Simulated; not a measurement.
All-electron atom: Db XCI in [Ne] 3s2 3p3.

Calculated with a radial shooting solver on a logarithmic mesh with Libxc functionals: Dirac Kohn-Sham, PBE, spin-unpolarised, spherical densities, point nucleus; open shells are shared between the two j in proportion to 2j + 1.

Energy parts (eV):
total: -760966.44
kinetic: 1118526.65
electron-nucleus: -1925668.12
Hartree: 53662.43
exchange-correlation: -7487.40

Orbitals (lengths in bohr, moments of r in powers of bohr; <r^-3> diverges for s and p1/2):
\begin{tabular}{lrrr}
orbital & occ. & eigenvalue (eV) & <r^-3> \\ \hline
1s1/2 & 2 & -171246.3 & - \\
2s1/2 & 2 & -40926.78 & - \\
2p1/2 & 2 & -39995.26 & - \\
2p3/2 & 4 & -32246.73 & 59290 \\
3s1/2 & 2 & -16282.08 & - \\
3p1/2 & 1 & -15947.97 & - \\
3p3/2 & 2 & -13819.66 & 18400 \\
\end{tabular}

The highest occupied level is 3p3/2 at -13819.7 eV. Summed over all electrons, <r^2> = 0.09612 bohr^2, which gives a Langevin (diamagnetic) susceptibility term of -0.0761 x 10^-6 cm^3/mol. The density falls to 0.001 e/bohr^3 at r = 0.39 bohr.

Timing: the calculation behind this took 0.06 s of wall time on one thread of Intel Xeon Platinum 8375C. The host was shared with other jobs, which can slow a run.
